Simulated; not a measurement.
**Worked example: GaH2Br + CHF3O → GaH2(OH) + CBrF3**

Gas-phase species: GaH2Br `[GaH2][Br]`, singlet; CHF3O `OC(F)(F)F`, singlet; GaH2(OH), singlet; CBrF3 (bromofluoroform) `FC(F)(F)Br`, singlet. The partners trade Br for OH: Ga–Br and C–OH bonds give way to Ga–OH and C–Br.

Shapes, held fixed at every level: PBE0-D4/def2-TZVP. Programs: an electronic-structure code. The zero-point and thermal change to 298 K, harmonic and unscaled (PBE0-D4/def2-TZVP), is -4.4 kJ/mol.

At CCSD(T)/def2-TZVPP; 1 Eh = 2625.50 kJ/mol:

| species | energy (Eh) |
| --- | --- |
| GaH2Br | -4497.410693 |
| CHF3O | -413.014499 |
| GaH2(OH) | -2000.413314 |
| CBrF3 | -2909.963939 |

Task: Work out ΔH(298 K) of the reaction at this level.

Result: 
1. Products less reactants: (-2000.413314) + (-2909.963939) − [(-4497.410693) + (-413.014499)] = 0.047939 Eh = +125.9 kJ/mol.
2. With the thermal change: +125.9 + (-4.4) = +121.5 kJ/mol.

Other levels give +118.0 (B2PLYP/def2-TZVPP) to +190.1 kJ/mol (HF/def2-SVP). No measured value is set beside it here. Relativity is left out for Br, Ga. Outer-core shells of Br, Ga are correlated, in sets that cover them unevenly.

Run times: 24 timed runs behind this (inputs of 4 to 6 atoms) took 1.6 to 75 s of wall time each (median 2.7 s), on 2 to 4 threads of Arm Neoverse V2 (where recorded). Some hosts were shared with other jobs. The program was a development build.
